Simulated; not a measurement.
Cm III, configuration [Rn] 5f7 6f1 (not the ground configuration).

All-electron calculation, Dirac Kohn-Sham, PBE, spin-unpolarised, spherical densities, finite nucleus; open shells are shared between the two j in proportion to 2j + 1; Fermi nuclear charge, rms radius 5.8153 fm. Program: a radial shooting solver on a logarithmic mesh with Libxc functionals.

Energy parts (eV):
total: -852756.19
kinetic: 1068280.98
electron-nucleus: -2221038.09
Hartree: 314084.61
exchange-correlation: -14083.68

Orbitals (lengths in bohr, moments of r in powers of bohr; <r^-3> diverges for s and p1/2):
| orbital | occ. | eigenvalue (eV) | <r^4> | <r^-3> | <r^2> |
|---|---|---|---|---|---|
| 1s1/2 | 2 | -128380.7 | 1.560e-07 | - | 0.0002319 |
| 2s1/2 | 2 | -24391.32 | 0.00002069 | - | 0.003390 |
| 2p1/2 | 2 | -23585.72 | 0.00001164 | - | 0.002309 |
| 2p3/2 | 4 | -18846.68 | 0.00002368 | 41290 | 0.003469 |
| 3s1/2 | 2 | -6257.883 | 0.0007343 | - | 0.02196 |
| 3p1/2 | 2 | -5883.665 | 0.0006163 | - | 0.01961 |
| 3p3/2 | 4 | -4779.566 | 0.001033 | 10440 | 0.02568 |
| 3d3/2 | 4 | -4184.370 | 0.0006460 | 1866 | 0.01916 |
| 3d5/2 | 6 | -3965.883 | 0.0007469 | 1399 | 0.02076 |
| 4s1/2 | 2 | -1650.264 | 0.01458 | - | 0.1009 |
| 4p1/2 | 2 | -1477.983 | 0.01465 | - | 0.09998 |
| 4p3/2 | 4 | -1183.964 | 0.02326 | 2820 | 0.1265 |
| 4d3/2 | 4 | -909.4410 | 0.02379 | 477.5 | 0.1244 |
| 4d5/2 | 6 | -856.1554 | 0.02695 | 347.8 | 0.1327 |
| 4f5/2 | 6 | -494.7149 | 0.02667 | 88.20 | 0.1232 |
| 4f7/2 | 8 | -480.3279 | 0.02831 | 82.06 | 0.1271 |
| 5s1/2 | 2 | -390.2297 | 0.2489 | - | 0.4219 |
| 5p1/2 | 2 | -320.9138 | 0.2923 | - | 0.4533 |
| 5p3/2 | 4 | -247.7283 | 0.4689 | 698.8 | 0.5736 |
| 5d3/2 | 4 | -145.7371 | 0.7537 | 99.91 | 0.7081 |
| 5d5/2 | 6 | -134.8017 | 0.8667 | 71.59 | 0.7584 |
| 6s1/2 | 2 | -74.3636 | 5.815 | - | 2.018 |
| 6p1/2 | 2 | -53.7069 | 9.085 | - | 2.487 |
| 6p3/2 | 4 | -41.5498 | 16.23 | 110.7 | 3.317 |
| 5f5/2 | 3 | -26.1121 | 5.920 | 9.193 | 1.710 |
| 5f7/2 | 4 | -24.6899 | 6.709 | 8.314 | 1.810 |
| 6f5/2 | 0.428571 | -6.2213 | 2145 | 0.2062 | 38.22 |
| 6f7/2 | 0.571429 | -6.1889 | 2200 | 0.2034 | 38.77 |

The highest occupied level is 6f7/2 at -6.189 eV. The density falls to 0.001 e/bohr^3 at r = 3.95 bohr. The electron density at the nucleus is 8.671e+06 e/bohr^3.

The calculation behind this took 0.3 s (wall time) on one thread (processor not recorded).
